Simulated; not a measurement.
Values are calculated unless marked as measured or tabulated.
Problem. Coulomb parameter of the 5d shell of the iridium ion Ir+ in the model configuration [Xe] 4f14 5d7 6s1, as a second difference U = [E(n + 0.5) + E(n - 0.5) - 2 E(n)] / (0.5)^2 with all orbitals relaxed. "Bare": the charge of the atom changes with n. "Screened": the 6s shell takes up the change at fixed total charge, which measures U(5d,5d) + U(6s,6s) - 2 U(5d,6s). Level of theory: Dirac Kohn-Sham, BLYP, spin-unpolarised, spherical densities, point nucleus; open shells are shared between the two j in proportion to 2j + 1 (a radial shooting solver on a logarithmic mesh with Libxc functionals). Estimate both.

Solution. U(bare) = 10.747 eV, U(screened by 6s) = 1.086 eV.

Run times: 5 timed runs behind this took 0.24 to 0.25 s of wall time each (median 0.25 s), on one thread (processor not recorded).
